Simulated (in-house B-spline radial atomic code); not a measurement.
# Removing one electron from Hs44+

Closed shell [Kr] 4d10 4f14 5s2 (5p1/2)2. Computed with an all-electron radial atomic-structure program (B-spline basis): Koopmans values of Dirac-Hartree-Fock plus a diagonal self-energy, in second order or with its direct term screened (direct RPA, with the hole-particle interaction, or full time-dependent Hartree-Fock), linearised in energy; no-pair Dirac-Coulomb Hamiltonian, finite nucleus. Shifts add to the Koopmans value (the ΔSCF shift is orbital relaxation alone); the final value takes TDHF screening with Breit and QED.

The shells are closed in jj coupling only; the real ground state mixes other jj configurations.

The configuration is carried over from the isoelectronic series.

Command:
```bash
python run_mb.py task.json out
```
Settings (nuclear radius in fm, box in bohr, cutoff in hartree; a minus after a letter marks j = l - 1/2):
```
basis_form          2
Z                   108
core_configuration  [Kr] 4d10 4f14 5s2 5p-2
rms_radius          5.96664
mass_number         269
speed_of_light      137.036
box_radius          2.763
lmax                7
intervals           56
virtual_cutoff      46656.0
```

Time taken, with all properties: 97 s on 1 thread of Arm Neoverse V2 (shared host).

Energies in eV:

| subshell | Koopmans | ΔSCF shift | second order | direct RPA | hole-particle | TDHF | Breit + QED | final |
| --- | --- | --- | --- | --- | --- | --- | --- | --- |
| 5p1/2 | 1968.38 | -0.673 | ? | ? | ? | ? | ? | ? |
| 5s1/2 | 2072.72 | -0.687 | 1.088 | 1.243 | 1.136 | 1.144 | -4.573 | 2069.29 |

(1) What does the self-energy do to 5p1/2?

Results:

(1) It shifts the removal energy by 1.524 eV in second order, 1.497 with direct RPA, 1.517 with the hole-particle term and 1.536 with TDHF screening (quasi-particle weight 0.997); Breit and QED add -4.401 eV. The final value is 1965.52 eV.
